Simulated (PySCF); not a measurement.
States of one metal complex from SC-NEVPT2 in the d shell, PySCF, above the ground state:

```csv
2S+1,degeneracy,energy / cm⁻¹,f (electric dipole)
5,1,0,–
3,1,13267,–
3,1,13577,–
3,1,14391,–
3,1,14530,–
3,1,16580,–
3,1,16871,–
3,1,19219,–
3,1,19280,–
3,1,19323,–
5,1,19705,7.8e-05
3,1,19910,–
```

Problem. Which of these complexes, all computed at model or optimised geometries, gave the data?
A. [Fe(H2O)5]2+ (d6, trigonal bipyramidal)
B. [Cr(NCSe)4]2- (d4, square planar)
C. [Fe(NH3)6]2+ (d6, octahedral)
D. [Cr(CN)5]3- (d4, trigonal bipyramidal)

Solution. D. [Cr(CN)5]3- (d4, trigonal bipyramidal) has 5A1, then 3B1 at 13267, 3A2 at 13577 cm⁻¹ (NEVPT2). The others: [Fe(H2O)5]2+ (d6, trigonal bipyramidal) has 5A'', then 5A'' at 1821, 5A' at 4736 cm⁻¹ (NEVPT2); [Fe(NH3)6]2+ (d6, octahedral) has 5Ag (from 5T2g), then 5Eg (from 5T2g) at 122, 3Ag (from 3T1g) at 11166 cm⁻¹ (NEVPT2); [Cr(NCSe)4]2- (d4, square planar) has 5A', then 3A' at 18044, a 2S+1 = 3 state (69 % 3H) at 18309 cm⁻¹ (NEVPT2).

On [Cr(CN)5]3-: NEVPT2 lifts 5B2 from 15656 to 19705 cm⁻¹; on the d shell alone such lifts tend to overshoot.

Run times: 4 timed runs behind this (inputs of 11 to 25 atoms) took 17 s to 2.4 min of wall time each, on one thread of various Arm Neoverse and Intel Xeon processors. The hosts were shared, so the times are rough.
